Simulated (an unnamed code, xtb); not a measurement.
Relative energy of two structures of FGeH2OSb

Structure a is `[F][Ge][O][SbH2]`, a singlet and structure b is a singlet given by its coordinates. Both are isolated molecules in the gas phase, relaxed with BLYP-D3(BJ)/def2-SVP; the shapes shown needn't be the lowest conformers.

a (Å):

```xyz
6

F    -1.5215   -2.9134   -0.5939
Ge    0.1144   -3.3990   -1.2112
O     0.8653   -1.7821   -1.0864
Sb   -0.1508   -0.0880   -0.4530
H     1.3534    0.7287   -0.0876
H    -0.2865   -0.5655    1.2237
```

b (Å):

```yaml
atoms:
  - { symbol: F, position_ang: [0.0984, -3.4428, 0.4221] }
  - { symbol: Ge, position_ang: [0.5949, -2.5768, -1.0905] }
  - { symbol: O, position_ang: [0.8225, -0.8291, 0.0197] }
  - { symbol: Sb, position_ang: [-1.2739, -0.5316, -0.6437] }
  - { symbol: H, position_ang: [0.8033, -1.0997, 0.9658] }
  - { symbol: H, position_ang: [-0.6612, 0.4614, -1.9413] }
```

Close contacts (Å): F1–Ge2 1.81, Ge2–O3 2.08, Ge2–Sb4 2.81, O3–Sb4 2.22, O3–H5 0.98, Sb4–H6 1.75.

**Question.** Estimate E(b) − E(a) at the level CCSD(T)/def2-SVP + ΔMP2/def2-TZVPP.

**Answer.** Calculated at CCSD(T)/def2-SVP + ΔMP2/def2-TZVPP: E(b) − E(a) = +0.320 eV, so structure a lies lower.

Level by level:

```csv
level,geometry,E(b) − E(a) (eV),departure from the last row (eV),"job, with rough time for the two"
BLYP-D3(BJ)/def2-SVP,BLYP-D3(BJ)/def2-SVP,+0.220,−0.099,"optimisation, 58 s"
HF/def2-SVP,BLYP-D3(BJ)/def2-SVP,+0.434,+0.114,part of the CCSD(T) run
MP2/def2-SVP,BLYP-D3(BJ)/def2-SVP,+0.384,+0.064,part of the CCSD(T) run
CCSD(T)/def2-SVP,BLYP-D3(BJ)/def2-SVP,+0.331,+0.011,single point
CCSD(T)/def2-SVP + ΔMP2/def2-TZVPP,BLYP-D3(BJ)/def2-SVP,+0.320,,"single point, 61 s"
```

None of the levels shown reverses the order. The largest departure from CCSD(T)/def2-SVP + ΔMP2/def2-TZVPP is that of HF/def2-SVP, 0.114 eV. Levels run at GFN2-xTB geometries aren't shown. The last row adds to CCSD(T) the change of the MP2 difference between the two basis sets, here −0.011 eV.

With harmonic frequencies from BLYP-D3(BJ)/def2-SVP (ideal gas, rigid rotor, one conformer each, 298.15 K, 1 atm): the zero-point term adds +0.100 eV; ΔH is +0.418 and ΔG +0.437 eV.

The correlated steps freeze 15 core orbitals; the filled d shell of Ge and Sb is correlated, in a basis made for valence electrons. Atoms past krypton carry core potentials in the def2 sets and no spin–orbit term is included. Run with the unnamed code; the last row on 1 thread of Intel(R) Xeon(R) Platinum 8259CL CPU @ 2.50GHz (Skylake/Cascade Lake) on a shared host.

Run times: wall time, on one thread of Intel Xeon Platinum 8259CL (Skylake/Cascade Lake). The machines were shared with other jobs. The unnamed code was a development build.
